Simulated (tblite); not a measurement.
C₅H₉B.
Numbering: `[BH2:1][C@@H:2]1[CH2:3][C@@H:4]2[CH2:5][C@H:6]12` (hydrogens: H7, H8 on B1; H9 on C2; H10, H11 on C3; H12 on C4; H13, H14 on C5; H15 on C6)

Computed with GFN2-xTB (tblite), gas phase: Langevin dynamics at 300 K from the optimised GFN2-xTB geometry, time step 0.5 fs, friction 0.01 fs⁻¹, 2000 steps.

Start geometry:
```
atom  x, y, z in Å
B1      1.992    0.214    0.396
C2      0.491    0.014    0.796
C3     -0.315   -1.229    0.325
C4     -1.358   -0.301   -0.279
C5     -0.706    0.606   -1.277
C6     -0.595    0.909    0.184
H7      2.415    1.293    0.244
H8      2.699   -0.711    0.277
H9      0.448    0.082    1.891
H10     0.192   -1.881   -0.387
H11    -0.699   -1.834    1.144
H12    -2.420   -0.492   -0.280
H13     0.167    0.269   -1.817
H14    -1.367    1.237   -1.854
H15    -0.949    1.833    0.613
```

The statistics below take the 31 frames saved every 25 fs from 250 to 1000 fs; their kinetic temperature (all 3N coordinates) averages 327 K.

**Question.** Give the mean, spread and extremes of the bond lengths.

**Answer.** 
```json
{"bond": "B1–C2", "start (Å)": "1.566", "mean (Å)": "1.575", "standard deviation (Å)": "0.041", "shortest (Å)": "1.516", "longest (Å)": "1.661"}
{"bond": "C2–C3", "start (Å)": "1.555", "mean (Å)": "1.561", "standard deviation (Å)": "0.039", "shortest (Å)": "1.466", "longest (Å)": "1.635"}
{"bond": "C3–C4", "start (Å)": "1.522", "mean (Å)": "1.520", "standard deviation (Å)": "0.024", "shortest (Å)": "1.477", "longest (Å)": "1.587"}
{"bond": "C4–C5", "start (Å)": "1.498", "mean (Å)": "1.508", "standard deviation (Å)": "0.032", "shortest (Å)": "1.432", "longest (Å)": "1.578"}
{"bond": "C5–C6", "start (Å)": "1.497", "mean (Å)": "1.503", "standard deviation (Å)": "0.037", "shortest (Å)": "1.425", "longest (Å)": "1.612"}
{"bond": "C2–C6", "start (Å)": "1.535", "mean (Å)": "1.535", "standard deviation (Å)": "0.043", "shortest (Å)": "1.474", "longest (Å)": "1.641"}
{"bond": "C4–C6", "start (Å)": "1.504", "mean (Å)": "1.512", "standard deviation (Å)": "0.035", "shortest (Å)": "1.457", "longest (Å)": "1.580"}
{"bond": "B1–H7", "start (Å)": "1.169", "mean (Å)": "1.170", "standard deviation (Å)": "0.027", "shortest (Å)": "1.123", "longest (Å)": "1.258"}
{"bond": "B1–H8", "start (Å)": "1.170", "mean (Å)": "1.182", "standard deviation (Å)": "0.030", "shortest (Å)": "1.125", "longest (Å)": "1.251"}
{"bond": "C2–H9", "start (Å)": "1.097", "mean (Å)": "1.098", "standard deviation (Å)": "0.035", "shortest (Å)": "1.028", "longest (Å)": "1.174"}
{"bond": "C3–H10", "start (Å)": "1.090", "mean (Å)": "1.095", "standard deviation (Å)": "0.023", "shortest (Å)": "1.048", "longest (Å)": "1.138"}
{"bond": "C3–H11", "start (Å)": "1.088", "mean (Å)": "1.096", "standard deviation (Å)": "0.032", "shortest (Å)": "1.040", "longest (Å)": "1.147"}
{"bond": "C4–H12", "start (Å)": "1.079", "mean (Å)": "1.081", "standard deviation (Å)": "0.037", "shortest (Å)": "1.001", "longest (Å)": "1.163"}
{"bond": "C5–H13", "start (Å)": "1.081", "mean (Å)": "1.084", "standard deviation (Å)": "0.036", "shortest (Å)": "1.017", "longest (Å)": "1.179"}
{"bond": "C5–H14", "start (Å)": "1.081", "mean (Å)": "1.089", "standard deviation (Å)": "0.036", "shortest (Å)": "1.033", "longest (Å)": "1.196"}
{"bond": "C6–H15", "start (Å)": "1.078", "mean (Å)": "1.084", "standard deviation (Å)": "0.036", "shortest (Å)": "1.001", "longest (Å)": "1.137"}
```

**Question.** Give the same statistics for bond angles, one of each kind among heavy atoms.

**Answer.** 
```csv
angle,start (°),mean (°),standard deviation (°),smallest (°),largest (°)
B1–C2–C3,121.4,121.6,4.6,115.3,130.7
B1–C2–C6,120.1,117.6,6.1,108.7,129.4
C3–C2–C6,88.8,88.5,1.5,85.8,92.2
C2–C3–C4,89.3,89.5,1.8,86.2,93.5
C3–C4–C5,109.6,109.7,2.9,105.4,118.2
C3–C4–C6,91.2,90.9,2.3,85.6,94.8
C5–C4–C6,59.8,59.7,1.9,55.8,63.7
C4–C5–C6,60.3,60.3,1.6,56.8,62.8
C2–C6–C5,108.9,110.2,3.2,102.7,116.3
C2–C6–C4,90.7,90.8,1.9,85.3,93.4
C4–C6–C5,59.9,60.0,1.2,57.5,63.2
```

**Question.** How widely does the potential energy scatter, against a harmonic estimate?

**Answer.** Mean 0.58 eV above the start, standard deviation 0.116 eV, range 0.37 to 0.87 eV. For 39 classical harmonic modes at 300 K the canonical values are 39kT/2 = 0.50 eV and kT·√(39/2) = 0.114 eV.

The run is classical and short, so these are rough statistics of one trajectory.

The cost below is that of the whole dynamics run. Hardware: AMD EPYC 7R43, one thread (shared host). Cost: 9.1 s of wall time, 0.18 GiB resident at most.
